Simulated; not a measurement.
Values are calculated unless marked as measured or tabulated.
All-electron atom: Fr9+ in [Xe] 4f14 5d10. Code: a radial shooting solver on a logarithmic mesh with Libxc functionals. Model: scalar-relativistic Kohn-Sham, PBEsol, spin-polarised, spherical densities, finite nucleus; Fermi nuclear charge, rms radius 5.6951 fm.

Normalised radial functions P(r) = r R(r), r in bohr:

r	5s
0.001142	0.1312
0.001319	0.1440
0.001511	0.1566
0.001731	0.1699
0.001983	0.1835
0.002272	0.1974
0.002603	0.2111
0.002982	0.2245
0.003417	0.2369
0.003914	0.2479
0.004485	0.2566
0.005179	0.2624
0.005934	0.2635
0.006798	0.2593
0.007788	0.2483
0.008923	0.2294
0.01022	0.2011
0.01171	0.1623
0.01342	0.1124
0.01537	0.0513
0.01761	-0.0200
0.02018	-0.0992
0.0233	-0.1871
0.0267	-0.2674
0.03059	-0.3366
0.03505	-0.3847
0.04015	-0.4006
0.046	-0.3741
0.0527	-0.2978
0.06038	-0.1707
0.06917	-0.0005
0.07925	0.1933
0.09153	0.3895
0.1049	0.5244
0.1201	0.5684
0.1376	0.4909
0.1577	0.2851
0.1807	-0.0219
0.207	-0.3668
0.2371	-0.6600
0.2717	-0.8091
0.3113	-0.7480
0.3566	-0.4642
0.4118	0.0216
0.4718	0.5472
0.5406	1.0128
0.6193	1.3169
0.7096	1.4092
0.8129	1.3017
0.9314	1.0568
1.067	0.7585
1.222	0.4807
1.401	0.2671
1.617	0.1226
1.853	0.0500
2.123	0.0171
2.432	0.0048
2.787	0.0011
3.193	0.0002

5s: eigenvalue -337.94 eV, 4 radial nodes at r = 0.0170, 0.0692, 0.179, 0.409 bohr, <r> = 0.747 bohr, 90 % of the charge inside 1.06 bohr.

Timing: the calculation behind this needed 0.25 s (wall time) on one thread (processor not recorded).
